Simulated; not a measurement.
Species: Fm22+. Configuration: [Xe] 4f14 5d10 (the NIST ground configuration).

Method: scalar-relativistic Kohn-Sham, SCAN, spin-polarised, spherical densities, finite nucleus; meta-GGA in the generalised Kohn-Sham scheme; Fermi nuclear charge, rms radius 5.89 fm (estimated from 0.836 A^(1/3) + 0.57 fm); computed with a radial shooting solver on a logarithmic mesh with Libxc functionals.

Energy parts (hartree):
part                       energy
total                 -34537.2290
kinetic                42235.9514
electron-nucleus      -87404.9290
Hartree                11163.0177
exchange-correlation    -531.2691

Orbitals (lengths in bohr, moments of r in powers of bohr; <r^-3> diverges for s and p1/2):
| orbital | occ. | eigenvalue (hartree) | <r^-3> | <r> | <r^4> |
|---|---|---|---|---|---|
| 1s | 2 | -5263.313 | - | 0.01200 | 1.240e-07 |
| 2s | 2 | -1033.866 | - | 0.05030 | 0.00001622 |
| 2p | 6 | -834.5950 | 68370 | 0.04811 | 0.00001626 |
| 3s | 2 | -282.5796 | - | 0.1300 | 0.0005691 |
| 3p | 6 | -228.1238 | 17170 | 0.1363 | 0.0007296 |
| 3d | 10 | -186.7144 | 1749 | 0.1247 | 0.0005724 |
| 4s | 2 | -89.31919 | - | 0.2787 | 0.01093 |
| 4p | 6 | -71.49038 | 4750 | 0.3035 | 0.01582 |
| 4d | 10 | -55.60692 | 450.5 | 0.3133 | 0.01932 |
| 4f | 14 | -39.66272 | 104.4 | 0.3021 | 0.01913 |
| 5s | 2 | -34.22763 | - | 0.5566 | 0.1636 |
| 5p | 6 | -28.27737 | 1321 | 0.6190 | 0.2525 |
| 5d | 10 | -22.43067 | 116.9 | 0.6825 | 0.3856 |

The highest occupied level is 5d at -610.37 eV. The electron density at the nucleus is 1.367e+07 e/bohr^3 (large components only).

The run behind this took 0.27 s of wall time on one thread (processor not recorded).
